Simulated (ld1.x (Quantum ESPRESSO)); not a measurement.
# silver: excitation energies, all-electron against ultrasoft

ld1.x (Quantum ESPRESSO) 7.5 input, shortened:

```
&input
   title='Ag', zed=47., rel=1, dft='PZ', iswitch=3,
   config='[Kr] 4d10 5s1 5p0'
 /
 &inputp
   pseudotype=3, tm=.true., lloc=-1, rcloc=0.95,
   nlcc=.true., new_core_ps=.true.
 /
6
5S  1  0   1.00   0.00  2.15  2.90  0.0
5S  1  0   0.00   1.70  2.15  2.90  0.0
5P  2  1   0.00   0.00  3.20  4.15  0.0
5P  2  1   0.00   3.95  3.20  4.15  0.0
4D  3  2  10.00   0.00  0.90  1.15  0.0
4D  3  2   0.00   4.40  0.90  1.15  0.0
 &test
   configts(1)='4d10 5s1 5p0'
 /
```

Energies are relative to the spin-unpolarised reference configuration 4d10 5s1 5p0; without spin polarisation the order of configurations can differ from experiment. Not all tests gave a result: test run stopped at test 5 of 9 (negative rho).

Its overlap operator is not positive definite in a basis up to 400 Ry (lowest eigenvalue s -1.49, p -0.01), so the file is unfit for use: the generalised eigenproblem breaks down once the basis is large enough, and its test numbers describe a broken file.

```csv
valence configuration,charge,ΔE all-electron (eV),error AE − PS (meV)
4d10 5s0 5p0,+1,8.102,-13
4d9 5s0 5p0,+2,30.485,-35
4d8 5s0 5p0,+3,66.919,-248
4d7 5s0 5p0,+4,118.846,-818
```

Levels in the configuration 4d9 5s0 5p0:

```
level  all-electron (eV)  pseudo (eV)
   4d            -29.147      -29.236
```

The ghost test of this file was not conclusive.

Cost: the run behind this took 1 s of wall time on one thread (processor not recorded).
